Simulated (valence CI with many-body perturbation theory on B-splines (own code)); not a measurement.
Hyperfine factors and g values of Ds XCVII

Calculated by relativistic CI+MBPT: four valence electrons over a frozen Dirac-Fock core [Ne], radial functions for each j: 11 s, 11 p, 9 d, 7 f, 5 g, 2 h, 1 i, with the one-electron correlation potential Σ1 (screened to all orders), the two-electron term Σ2, the three-electron term Σ3, Breit, model QED; selected single and double excitations, second order for the rest (own B-spline code, finite nucleus).

The last digits are not significant, and no measured levels were compared; by estimate large intervals hold to a few tenths of a per cent, small ones and those within an open d or f shell to about a per cent.

A/g_I is the dipole constant over the nuclear g factor μ/I (μ in nuclear magnetons, uniformly magnetised nucleus), B/Q the quadrupole constant per barn. Both hold the static response of the core; the bare values leave it out. Large factors of s and p1/2 electrons are usually good to 5 to 10 %; those of open d and f shells near neutrality can be off by tens of per cent, and small factors of p3/2, d and f electrons come from cancelling terms and can be off by a factor of two or in sign, in half-filled shells by more. B is blank for J = 1/2, where it vanishes, and for nearly pure S terms. Energies count from the lowest level. Levels with J = 0 are left out.

Levels are named by their leading jj configuration (3d3/2^4 stands for four electrons in 3d with j = 3/2), which in mixed levels can hold well under half, so a name can repeat and another be missing. Letters in brackets count levels of one name in rising energy.

```
                         Level  E (eV)      g  A/g_I (MHz)  A/g_I bare  B/Q (MHz/b)  B/Q bare
        (3s^2 3p1/2 3p3/2) J=1  2688.9  1.472     -5170000    -5090000      1030000   1020000
        (3s^2 3p1/2 3p3/2) J=2  2701.6  1.131      6940000     6840000      2010000   1990000
        (3s 3p1/2^2 3p3/2) J=2  3014.5  1.451     1.50e+07    1.48e+07      1960000   1940000
        (3s 3p1/2^2 3p3/2) J=1  3048.5  1.023    -1.12e+07   -1.10e+07       823000    817000
        (3s^2 3p1/2 3d3/2) J=2  3053.3  0.749      6890000     6820000       460000    467000
        (3s^2 3p1/2 3d3/2) J=1  3146.1  0.907     -8160000    -8000000       457000    457000
        (3s 3p1/2^2 3d3/2) J=1  3388.1  0.460    -1.41e+07   -1.38e+07       189000    193000
        (3s 3p1/2^2 3d3/2) J=2  3401.7  1.074     1.50e+07    1.48e+07       375000    382000
        (3s^2 3p1/2 3d5/2) J=2  3589.7  1.262     -3890000    -3820000       293000    294000
        (3s^2 3p1/2 3d5/2) J=3  3594.5  1.078      4330000     4280000       333000    335000
        (3s 3p1/2^2 3d5/2) J=3  3916.6  1.306      9940000     9790000       324000    325000
        (3s 3p1/2^2 3d5/2) J=2  3942.5  1.030     -9580000    -9390000       266000    268000
            (3s^2 3p3/2^2) J=2  5407.9  1.299       909000      899000        51500     50900
    (3s 3p1/2 3p3/2^2) J=2 [a]  5682.5  1.488      7370000     7250000       136000    134000
        (3s 3p1/2 3p3/2^2) J=3  5715.8  1.286     1.39e+07    1.37e+07       106000    106000
    (3s 3p1/2 3p3/2^2) J=2 [b]  5747.0  1.104      2670000     2640000        -7770     -7340
    (3s 3p1/2 3p3/2^2) J=1 [a]  5753.1  1.214      6730000     6630000     -1250000  -1240000
    (3s 3p1/2 3p3/2^2) J=1 [b]  5780.3  1.298     1.46e+07    1.44e+07      1210000   1200000
        (3s^2 3p3/2 3d3/2) J=3  5809.2  1.049      1310000     1300000      2320000   2310000
        (3s^2 3p3/2 3d3/2) J=1  5831.6  1.125      1570000     1560000     -1080000  -1070000
        (3s^2 3p3/2 3d3/2) J=2  5834.6  1.034      -718000     -686000       -85300    -84600
(3s 3p1/2 3p3/2 3d3/2) J=2 [a]  6029.6  1.062      2860000     2830000      -129000   -128000
(3s 3p1/2 3p3/2 3d3/2) J=1 [a]  6040.7  1.067      4490000     4430000      -926000   -921000
(3s 3p1/2 3p3/2 3d3/2) J=3 [a]  6050.3  1.086      8680000     8560000       911000    906000
    (3s 3p1/2 3p3/2 3d3/2) J=4  6079.3  1.106     1.10e+07    1.08e+07      2300000   2280000
(3s 3p1/2 3p3/2 3d3/2) J=2 [b]  6083.3  1.249      8340000     8210000      -109000   -111000
(3s 3p1/2 3p3/2 3d3/2) J=2 [c]  6099.4  0.896      7740000     7640000      -721000   -712000
(3s 3p1/2 3p3/2 3d3/2) J=3 [b]  6117.6  1.053      5960000     5880000      1390000   1380000
(3s 3p1/2 3p3/2 3d3/2) J=1 [b]  6127.5  1.103     2.15e+07    2.11e+07       583000    581000
(3s 3p1/2 3p3/2 3d3/2) J=3 [c]  6130.2  1.083      4550000     4500000      1970000   1960000
(3s 3p1/2 3p3/2 3d3/2) J=1 [c]  6132.4  1.249     2.17e+07    2.14e+07       552000    549000
(3s 3p1/2 3p3/2 3d3/2) J=2 [d]  6142.2  1.208      1450000     1440000      1190000   1170000
(3s 3p1/2 3p3/2 3d3/2) J=2 [e]  6175.3  0.984     -1120000    -1090000       122000    125000
(3s 3p1/2 3p3/2 3d3/2) J=1 [d]  6183.9  0.995     -3790000    -3710000      -784000   -780000
```

Timing: the calculation behind this took 5 min of wall time on one thread of AMD EPYC 7R43 (Zen 3). The host was shared, so the time is rough.
